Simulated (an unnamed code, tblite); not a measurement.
Cost and result up the ladder for NiH2(phosphinine)2 (C₁₀H₁₂NiP₂) (25 atoms). Charge 0, multiplicity 1. Geometry: PBE-D4/def2-SVP.

```xyz
25

Ni   -0.294   -1.002    1.563
H    -0.469   -2.195    2.588
H    -0.594   -1.424    3.057
P    -0.356    1.092    1.550
C    -1.732    2.154    1.391
C    -1.638    3.548    1.319
C    -0.426    4.257    1.370
C     0.816    3.613    1.507
C     0.972    2.225    1.592
H    -2.725    1.681    1.342
H    -2.574    4.124    1.217
H    -0.450    5.355    1.300
H     1.724    4.239    1.549
H     1.985    1.805    1.689
P     0.125   -1.905   -0.281
C     1.672   -2.219   -1.027
C     1.826   -2.765   -2.305
C     0.753   -3.121   -3.142
C    -0.588   -2.966   -2.750
C    -0.986   -2.442   -1.516
H     2.570   -1.963   -0.442
H     2.851   -2.925   -2.680
H     0.971   -3.537   -4.137
H    -1.375   -3.275   -3.459
H    -2.061   -2.352   -1.294
```

The unnamed code on 6 threads of Intel Xeon on a shared host; xTB runs through tblite. Times are rough, summed over both states, and most runs start from the orbitals of an earlier one. No level here is sound enough to serve as a yardstick. The other state is a triplet at its own geometry.

The xTB rows come from tblite. In the singlet, H2 and H3 lie 0.91 Å apart (atoms count from 1), so these atoms are partly bonded to each other. In the triplet, H2 and H3 lie 0.86 Å apart (atoms count from 1), so H2 has formed as a molecule.

Run but left out: HF/STO-3G (singlet: restricted singlet, unstable in another Hartree–Fock run and untested here); HF/def2-SVP, MP2/def2-SVP (singlet: restricted singlet, unstable towards broken spin symmetry).

xTB has no spin-polarisation term.

| level | functions | triplet − singlet (eV) | remarks |
| --- | --- | --- | --- |
| PBE-D4/def2-SVP | 267 | 1.76 | restricted SCF unstable in HF (singlet) |
| GFN2-xTB | 79 | 2.60 | – |
| PBE0-D4/def2-SVP | 267 | 1.09 | restricted SCF unstable in HF (singlet) |
| GFN1-xTB | 91 | 1.76 | – |

Q: Estimate how long each takes.

A: PBE-D4/def2-SVP 14 s; PBE0-D4/def2-SVP 28 s. On shared hardware such times vary by a factor of up to 3.

Wall times with 25 atoms in the input: PBE-D4/def2-SVP single point in the unnamed code (2 runs), 4 to 10 s each on 6 threads; PBE0-D4/def2-SVP single point in the unnamed code (2 runs), 7 to 21 s each on 6 threads. They ran on Intel Xeon at 2.7 GHz. Each time covers all that its run computed. The machines were shared, so the times are rough. The unnamed code was a development build.
